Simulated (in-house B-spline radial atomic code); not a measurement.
RPA and G0W0 for Es6+, [Rn] 5f7, highest spin, as one setting changes: the highest l of the empty states. Start: r2SCAN. A dash marks a level of low quasi-particle weight. Computed with a B-spline radial code for spherical atoms: all electrons, scalar-relativistic (spin-free one-electron X2C), finite nucleus, each spin shell either full or empty, empty states to the listed l with an (l + 1/2)⁻⁴ tail; G0W0 by contour deformation at full frequency.

Without the two-electron picture change, the correlation of inner shells comes somewhat too large for so heavy an element.

| highest l of the empty states | RPA summed (Eh) | RPA extrapolated (Eh) | G0W0 level (eV) |
| --- | --- | --- | --- |
| 5 | -7.3925 | -8.8383 | 5f up -98.25 |
| 6 | -7.9285 | -8.8489 | 5f up -98.39 |
| 7 | -8.2182 | -8.8104 | 5f up -98.35 |
| 8 | ? | ? | ? |
| 9 | -8.4834 | -8.7499 | 5f up -98.35 |
| 10 | ? | ? | ? |
| 11 | -8.5836 | -8.7152 | 5f up -98.33 |

Q: What belongs in the row for 10?

A: RPA summed (Eh): -8.5445; RPA extrapolated (Eh): -8.7297; G0W0 level (eV): 5f up -98.34.

Q: What belongs in the row for 8?

A: RPA summed (Eh): -8.3847; RPA extrapolated (Eh): -8.7797; G0W0 level (eV): 5f up -98.37.

Cost: 7 timed runs behind this took 9.7 to 18 s of wall time each (median 14 s), on one thread (processor not recorded).
